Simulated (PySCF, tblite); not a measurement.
Isomers of C6H16N2Si, one GFN2-xTB conformer each. Single-point energies are computed at PBE0/pcSseg-1 (PySCF, gas phase, no added dispersion term), electronic only.

| SMILES | GFN2-xTB relative energy (kcal/mol) |
| --- | --- |
| C[C@H]1CCNN1[SiH](C)C | 19.2 |
| CCN1[C@@H]([SiH3])CCN1C | 24.9 |
| C[C@@H]1CCCN(C)N1[SiH3] | 0.0 |
| CN([SiH3])N1CCCCC1 | 1.5 |
| CCC[Si@]1(N)CCN1C | 9.9 |
| CCN1CC[C@@H](C)N1[SiH3] | 2.1 |
| C[SiH](C)NN1CCCC1 | 19.2 |

Conformers: `[CH3:1][C@H:2]1[CH2:3][CH2:4][NH:5][N:6]1[SiH:7]([CH3:8])[CH3:9]` with N5–N6–Si7–C8 -85°, C1–C2–C3–C4 121°, C2–C3–C4–N5 -22°, C3–C4–N5–N6 36°, C4–N5–N6–Si7 112°; `[CH3:1][CH2:2][N:3]1[C@@H:4]([SiH3:5])[CH2:6][CH2:7][N:8]1[CH3:9]` with C1–C2–N3–C4 -172°, C2–N3–C4–Si5 109°, N3–C4–C6–C7 23°, C4–C6–C7–N8 -34°, C6–C7–N8–C9 -87°; `[CH3:1][C@@H:2]1[CH2:3][CH2:4][CH2:5][N:6]([CH3:7])[N:8]1[SiH3:9]` with C1–C2–C3–C4 179°, C2–C3–C4–C5 53°, C3–C4–C5–N6 -53°, C4–C5–N6–C7 -77°; `[CH3:1][N:2]([SiH3:3])[N:4]1[CH2:5][CH2:6][CH2:7][CH2:8][CH2:9]1` with C1–N2–N4–C5 -104°, N2–N4–C5–C6 167°, N4–C5–C6–C7 59°, C5–C6–C7–C8 -55°, C6–C7–C8–C9 56°; `[CH3:1][CH2:2][CH2:3][Si@:4]1([NH2:5])[CH2:6][CH2:7][N:8]1[CH3:9]` with C1–C2–C3–Si4 -57°, C2–C3–Si4–N5 -33°, C3–Si4–N5–H -24° and -170°; `[CH3:1][CH2:2][N:3]1[CH2:4][CH2:5][C@@H:6]([CH3:7])[N:8]1[SiH3:9]` with C1–C2–N3–C4 88°, C2–N3–C4–C5 86°, N3–C4–C5–C6 28°, C4–C5–C6–C7 -130°, C5–C6–N8–Si9 135°; `[CH3:1][SiH:2]([CH3:3])[NH:4][N:5]1[CH2:6][CH2:7][CH2:8][CH2:9]1` with C1–Si2–N4–N5 -173°, Si2–N4–N5–C6 -95°, N4–N5–C6–C7 -84°, N5–C6–C7–C8 -24°, C6–C7–C8–C9 2°, C7–C8–C9–N5 21°.

Problem. What does PBE0/pcSseg-1 give for the same structures?

Solution. 
```csv
SMILES,PBE0/pcSseg-1 E (Eh),PBE0/pcSseg-1 (kcal/mol),GFN2-xTB (kcal/mol),point group
CCC[Si@]1(N)CCN1C,-636.71827,0.0,9.9,C1
C[C@H]1CCNN1[SiH](C)C,-636.67835,25.0,19.2,C1
C[SiH](C)NN1CCCC1,-636.67437,27.5,19.2,C1
C[C@@H]1CCCN(C)N1[SiH3],-636.64302,47.2,0.0,C1
CN([SiH3])N1CCCCC1,-636.64228,47.7,1.5,C1
CCN1CC[C@@H](C)N1[SiH3],-636.64158,48.1,2.1,C1
CCN1[C@@H]([SiH3])CCN1C,-636.61867,62.5,24.9,C1
```

GFN2-xTB puts C[C@@H]1CCCN(C)N1[SiH3] lowest instead; measured from each level's own lowest isomer, the values differ by up to 47.2 kcal/mol (C[C@@H]1CCCN(C)N1[SiH3]: 0.0 against 47.2). As drawn, the lowest has a four-membered ring and an N–H bond, which the highest lacks; the highest has an N–N linkage, which the lowest lacks. Neighbours under 2.5 kcal/mol apart (C[C@H]1CCNN1[SiH](C)C and C[SiH](C)NN1CCCC1; C[C@@H]1CCCN(C)N1[SiH3] and CN([SiH3])N1CCCCC1; CN([SiH3])N1CCCCC1 and CCN1CC[C@@H](C)N1[SiH3]) can change places with a better method, another conformer or zero-point energy.

Problem. Which frontier levels, dipoles and rotational constants go with these structures?

Solution. 
```tsv
SMILES	HOMO (eV, PBE0/pcSseg-1)	LUMO (eV)	dipole (D)	A, B, C (MHz)
CCC[Si@]1(N)CCN1C	-5.84	1.11	1.03	1940, 998.2, 852.2
C[C@H]1CCNN1[SiH](C)C	-6.12	1.06	1.68	1990, 942.7, 905.3
C[SiH](C)NN1CCCC1	-6.40	0.99	1.61	2678, 726.5, 688.8
C[C@@H]1CCCN(C)N1[SiH3]	-6.14	1.03	1.79	1622, 1340, 1007
CN([SiH3])N1CCCCC1	-6.32	0.91	0.63	2515, 821.6, 818.4
CCN1CC[C@@H](C)N1[SiH3]	-5.85	0.79	1.65	1541, 1189, 893.2
CCN1[C@@H]([SiH3])CCN1C	-5.84	0.87	1.32	1606, 1176, 897.9
```

Problem. What happens when harmonic zero-point energies from GFN2-xTB frequencies are added?

Solution. 
```tsv
SMILES	ZPE (kcal/mol)	electronic (kcal/mol)	with ZPE (kcal/mol)
CCC[Si@]1(N)CCN1C	136.2	0.0	0.0
C[C@H]1CCNN1[SiH](C)C	134.8	25.0	23.7
C[SiH](C)NN1CCCC1	134.9	27.5	26.3
C[C@@H]1CCCN(C)N1[SiH3]	133.4	47.2	44.4
CN([SiH3])N1CCCCC1	133.4	47.7	44.9
CCN1CC[C@@H](C)N1[SiH3]	132.7	48.1	44.7
CCN1[C@@H]([SiH3])CCN1C	132.4	62.5	58.7
```

The zero-point energies span 3.8 kcal/mol. The lowest isomer stays, but the order above it changes.

Wall time of the runs with 25 atoms in the input, where recorded: PBE0/pcSseg-1 NMR shielding in PySCF (7 runs), 47 s to 3.6 min each. They ran on one thread of various Arm Neoverse and Intel Xeon processors (where recorded). Each time covers all that its run computed. Some hosts were shared with other jobs.
